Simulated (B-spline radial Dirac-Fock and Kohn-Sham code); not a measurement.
**Ionisation of each subshell: Md⁺**

System: mendelevium as Md⁺, [Rn] 5f13 7s1; nuclear rms radius 5.8921 fm (A = 258).

Input of the calculation (task.json; shells as n, l, electrons):

```json
{"items": [{
  "Z": 101,
  "q": 1,
  "cfg": [[1, 0, 2], [2, 0, 2], [2, 1, 6], [3, 0, 2], [3, 1, 6], [3, 2, 10], [4, 0, 2], [4, 1, 6], [4, 2, 10], [4, 3, 14], [5, 0, 2], [5, 1, 6], [5, 2, 10], [5, 3, 13], [6, 0, 2], [6, 1, 6], [7, 0, 1]],
  "A": 258,
  "rrms": 5.8921,
  "do": ["binding"]
}]}
```

Launch: `python xray_run.py task.json out`

Method: Dirac-Fock ΔSCF + Breit + QED. Computed with a radial B-spline solver. No correlation. Energies are counted from the vacuum level. Subshells whose hole state is unreliable or did not converge are left out.

All terms are in eV, carry their sign (relaxation lowers the binding energy) and add up to the binding energy; ⟨r⟩ is the mean radius of the orbital in the initial state.

| subshell | −ε (Koopmans) | relaxation | Gaunt | retardation | self-energy | vacuum polarisation | binding energy | ⟨r⟩ (bohr) |
| --- | --- | --- | --- | --- | --- | --- | --- | --- |
| K (1s) | 146678.3 | -117.30 | -741.19 | 72.27 | -505.12 | 146.17 | 145533.1 | 0.012 |
| L1 (2s) | 28630.7 | -71.40 | -95.19 | 7.72 | -88.48 | 25.16 | 28408.5 | 0.049 |
| L2 (2p1/2) | 27680.7 | -78.01 | -158.90 | 13.74 | -12.40 | 4.20 | 27449.3 | 0.039 |
| L3 (2p3/2) | 21516.5 | -69.75 | -94.95 | 23.92 | -8.27 | -0.70 | 21366.8 | 0.050 |
| M1 (3s) | 7533.2 | -42.54 | -19.78 | 1.70 | -20.80 | 5.99 | 7457.7 | 0.127 |
| M2 (3p1/2) | 7097.3 | -44.42 | -32.50 | 2.22 | -3.50 | 1.12 | 7020.2 | 0.119 |
| M3 (3p3/2) | 5630.0 | -39.83 | -18.87 | 5.01 | -2.31 | -0.22 | 5573.8 | 0.139 |
| M4 (3d3/2) | 4958.8 | -43.94 | -14.40 | 1.48 | 1.17 | -0.25 | 4902.8 | 0.120 |
| M5 (3d5/2) | 4680.9 | -42.52 | -10.21 | 1.61 | 0.50 | -0.23 | 4630.1 | 0.126 |
| N1 (4s) | 2072.0 | -22.21 | -4.86 | 0.43 | -5.74 | 1.67 | 2041.2 | 0.274 |
| N2 (4p1/2) | 1868.1 | -22.51 | -8.04 | 0.52 | -0.87 | 0.30 | 1837.5 | 0.271 |
| N3 (4p3/2) | 1463.5 | -20.05 | -4.20 | 1.26 | -0.56 | -0.08 | 1439.9 | 0.309 |
| N4 (4d3/2) | 1143.7 | -20.55 | -2.59 | 0.22 | 0.35 | -0.08 | 1121.1 | 0.303 |
| N5 (4d5/2) | 1071.9 | -19.87 | -1.55 | 0.27 | 0.18 | -0.07 | 1050.9 | 0.314 |
| O1 (5s) | 499.3 | -10.60 | -1.18 | 0.10 | -1.53 | 0.45 | 486.5 | 0.561 |
| O2 (5p1/2) | 412.8 | -10.23 | -1.90 | 0.11 | -0.20 | 0.07 | 400.6 | 0.578 |
| O3 (5p3/2) | 308.2 | -8.61 | -0.88 | 0.30 | -0.11 | -0.03 | 298.9 | 0.657 |
| O4 (5d3/2) | 179.8 | -7.62 | -0.38 | 0.03 | 0.10 | -0.02 | 171.9 | 0.719 |
| O5 (5d5/2) | 163.9 | -7.12 | -0.15 | 0.04 | 0.06 | -0.02 | 156.7 | 0.747 |
| O6,7 (5f) | 19.85 | -4.24 | 0.14 | -0.03 | 0.05 | -0.01 | 15.76 | 1.084 |
| P2 (6p1/2) | 52.23 | -2.19 | -0.29 | 0.01 | -0.02 | 0.01 | 49.74 | 1.381 |
| P3 (6p3/2) | 34.84 | -1.39 | -0.10 | 0.04 | 0.00 | -0.01 | 33.38 | 1.667 |
| Q1 (7s) | 11.77 | -0.05 | -0.01 | 0.00 | -0.03 | 0.01 | 11.68 | 3.654 |

For the deepest level, K (1s), the Breit terms make up -0.460 % of the binding energy, QED -0.247 % and orbital relaxation -0.081 %.

Going to the tabulated ground configuration of the next ion removes an electron from Q1 (7s), computed at 11.68 eV. NIST lists 12.4 ± 0.4 eV as the ionisation energy of this species (semi-empirical), +0.72 eV from the computed value. Where a p, d or f shell is open in either ion the computed value averages over both j values and all terms, while the table refers to the lowest levels; that difference holds spin-orbit splitting (largest in heavy or highly charged ions), term energies where several electrons share open shells, and correlation, and it can reach 10 % or more.
